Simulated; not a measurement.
A set of 12 reactions (ligand exchange), with CCSD(T)/CBS values in kJ/mol:

```csv
reaction,ΔE
`NC[SiH3]` + `S[SiH2]Cl` → `[SiH3]S[SiH2]Cl` + CH₃NH₂,-77.9
`[BH2][GeH2][OH]` + `C=C[NH][GeH3]` → `B[N]([GeH3])C=C` + `[OH][GeH3]`,-160.0
`O[SiH2]O[SiH](O)O` + CH₃NH₂ → `CN[SiH](O)O` + `O[SiH2]O`,66.1
`CC(C)(C)[NH][InH2]` + `[AsH3]` → `[AsH2][InH2]` + `CC(C)(C)N`,-47.6
`B[SiH2]C[SiH3]` + `OBF` → `B[SiH2]OBF` + `C[SiH3]`,-82.4
`CC[O][GaH2]` + `PS` → `S[PH][GaH2]` + `CCO`,-1.5
`Cl[SiH](Cl)[O][GeH3]` + `O[SiH2]S` → `O[SiH2]S[SiH](Cl)Cl` + `[OH][GeH3]`,63.6
`OBC[SiH3]` + `C[S][Mg][OH]` → `C[S][Mg][O][SiH3]` + `CBO`,-116.4
`[NH2][SbH][SiH3]` + `O[Si]Br` → `[SiH3]O[Si]Br` + `[NH2][SbH2]`,-67.1
`C=C[SiH2][GeH3]` + `C[CH](O)[GaH2]` → `C[CH]([GaH2])O[SiH2][GeH3]` + `C=C`,-84.6
`BC1=C[SiH2]O1` + `N[SiH]1CN1` → `BN[SiH]1CN1` + `C1=C[SiH2]O1`,-115.3
`FCCBS` + NH₃ → `NBS` + `CCF`,-110.2
```

Gas-phase electronic energies from the program, PBE0-D4/def2-TZVP geometries. CCSD(T)/CBS adds triple-zeta CCSD(T) − MP2 to the extrapolated MP2 energy (def2 sets, frozen cores). This one scheme is used for every species. DFT in def2-TZVPP. B3LYP here is the variant with VWN-RPA as its local correlation; programs differ in this. def2 core potentials past Kr. For As, Br, Ga, Ge, In, Mg, Sb outer-core shells are correlated without core-valence functions, which leaves a few kJ/mol of doubt a bond. Scalar relativity is left out up to krypton. One conformer a species, not always the lowest. Close contacts that the SMILES don't draw, and that count in the energies: Ga···S 2.53 Å in `S[PH][GaH2]`; Ga···O 2.32 Å in `C[CH](O)[GaH2]`; O···Ga 2.40 Å in `C[CH]([GaH2])O[SiH2][GeH3]`.

(1) Give the mean, mean absolute and largest difference (level minus CCSD(T)/CBS, kJ/mol) for: PBE0-D4, B3LYP-D4, ωB97X-V, ωB97M-V, r2SCAN, PBE0, B3LYP, MP2/def2-TZVPP, SCS-MP2/def2-TZVPP, CCSD/def2-TZVPP, CCSD(T)/def2-TZVPP, MP2/def2-QZVPP, MP2/CBS(def2), CCSD/CBS(def2). (Best estimate.)

The largest T1 diagnostic in the set is 0.014, for `CC(C)(C)[NH][InH2]` (customary mark 0.02).

CCSD(T)/CBS is a level of theory with its own doubt, and the functionals carry their triple-zeta basis error, so these figures describe this set and don't rank the functionals.

Answers

(1) The program gave:
| level | mean | mean absolute | largest |
| --- | --- | --- | --- |
| PBE0-D4 | 0.3 | 7.5 | -14.4 |
| B3LYP-D4 | -0.7 | 3.3 | 9.7 |
| ωB97X-V | 0.8 | 3.5 | 10.4 |
| ωB97M-V | -0.5 | 2.7 | -7.6 |
| r2SCAN | 0.1 | 3.7 | -9.5 |
| PBE0 | 0.6 | 8.5 | -19.6 |
| B3LYP | 0.1 | 6.9 | -14.5 |
| MP2/def2-TZVPP | -1.5 | 2.6 | -8.2 |
| SCS-MP2/def2-TZVPP | -1.1 | 4.5 | 11.9 |
| CCSD/def2-TZVPP | 0.3 | 4.2 | 10.3 |
| CCSD(T)/def2-TZVPP | 0.5 | 2.2 | -5.0 |
| MP2/def2-QZVPP | -1.8 | 2.3 | -7.0 |
| MP2/CBS(def2) | -2.0 | 2.1 | -6.1 |
| CCSD/CBS(def2) | -0.2 | 2.9 | 5.3 |

Wall-clock times of runs on species here (4 to 18 atoms): PBE0-D4/def2-TZVPP single point (46 runs), 0.35 to 16 s each on 2 to 4 threads, plus one NVIDIA H100 GPU for 5 of the runs; wB97X-V/def2-TZVPP single point (46 runs), 0.8 to 21 s each on 2 to 4 threads, plus one NVIDIA H100 GPU for 5 of the runs; PBE0-D4/def2-TZVP relaxation (46 runs), 1.4 s to 4.3 min each on 2 to 4 threads, plus one NVIDIA H100 GPU for 7 of the runs; PBE0-D4/def2-TZVP vibrational analysis (35 runs), 4.7 s to 5.1 min each on 2 to 4 threads, plus one NVIDIA H100 GPU for 2 of the runs. They ran on various AMD EPYC, Arm Neoverse and Intel Xeon processors (where recorded). Some hosts and some GPUs were shared, so the times are rough. The program was a development build.
